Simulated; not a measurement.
Results of a calculation; reference values are marked as such.
Hs2+, 106 electrons, occupied as [Rn] 5f14 6d6 (not the ground configuration).

Code: a radial shooting solver on a logarithmic mesh with Libxc functionals. Model: Dirac Kohn-Sham, PBE, spin-unpolarised, spherical densities, finite nucleus; open shells fill j = l - 1/2 first; Fermi nuclear charge, rms radius 5.97 fm (estimated from 0.836 A^(1/3) + 0.57 fm).

Energy parts (eV):
| part | energy |
|---|---|
| total | -1166286.81 |
| kinetic | 1601196.52 |
| electron-nucleus | -3169341.14 |
| Hartree | 419608.12 |
| exchange-correlation | -17750.30 |

Orbitals (lengths in bohr, moments of r in powers of bohr; <r^-3> diverges for s and p1/2):
orbital  occ.  eigenvalue (eV)  <r^-3>  small-component weight
1s1/2       2        -173489.7       -                1.88e-01
2s1/2       2        -34638.64       -                4.59e-02
2p1/2       2        -33689.86       -                4.64e-02
2p3/2       4        -24857.90   64350                3.59e-02
3s1/2       2        -9189.644       -                1.61e-02
3p1/2       2        -8730.912       -                1.61e-02
3p3/2       4        -6613.727   17180                1.30e-02
3d3/2       4        -5893.875    3105                1.29e-02
3d5/2       6        -5515.602    2133                1.22e-02
4s1/2       2        -2575.153       -                6.19e-03
4p1/2       2        -2353.698       -                6.11e-03
4p3/2       4        -1759.637    4945                4.91e-03
4d3/2       4        -1413.566   867.7                4.69e-03
4d5/2       6        -1313.951   575.7                4.43e-03
4f5/2       6        -858.7468   154.5                4.08e-03
4f7/2       8        -829.9087   140.9                3.97e-03
5s1/2       2        -649.8836       -                2.28e-03
5p1/2       2        -553.2562       -                2.17e-03
5p3/2       4        -388.6967    1361                1.69e-03
5d3/2       4        -247.7011   212.1                1.46e-03
5d5/2       6        -223.9444   137.6                1.36e-03
6s1/2       2        -120.3977       -                6.22e-04
6p1/2       2         -87.9628       -                5.29e-04
5f5/2       6         -61.4601   25.03                9.11e-04
6p3/2       4         -57.6201   231.5                3.53e-04
5f7/2       8         -56.9738   22.30                8.72e-04
6d3/2       4         -22.6823   20.01                1.82e-04
6d5/2       2         -20.5391   12.06                1.58e-04

The highest occupied level is 6d5/2 at -20.539 eV. Summed over all electrons, <r^2> = 59.60 bohr^2, which gives a Langevin (diamagnetic) susceptibility term of -47.2 x 10^-6 cm^3/mol.

Timing: the calculation behind this needed 0.26 s on one thread (processor not recorded).
